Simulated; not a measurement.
Problem. Predict a relaxed structure of WO2(CH3)2 (C2H6O2W), charge 0, singlet, at PBE0-D4/def2-SVP.

Solution. 
```xyz
11

W     0.508   -0.565    0.202
O     1.746   -0.398    1.359
O     0.535   -2.136   -0.452
C     0.859    0.811   -1.355
H     1.838    0.655   -1.837
H     0.837    1.839   -0.951
H     0.078    0.706   -2.128
C    -1.345   -0.272    1.162
H    -2.161   -0.365    0.424
H    -1.374    0.735    1.614
H    -1.521   -1.010    1.961
```
Point group C2v (tolerance 0.1 Å). The metal has 4 neighbours: O 1.70 Å, O 1.70 Å, C 2.11 Å, C 2.11 Å. This is one stationary point.

In the def2 sets W takes a core potential; there is no spin–orbit coupling. The relaxation made no stability test and no search for a lower SCF solution.

Cost: the PBE0-D4/def2-SVP relaxation behind this (11 atoms in its input) took 6.5 s of wall time on 4 threads of Intel Xeon 6975P-C. The host was shared, so the time is rough. The program was a development build.
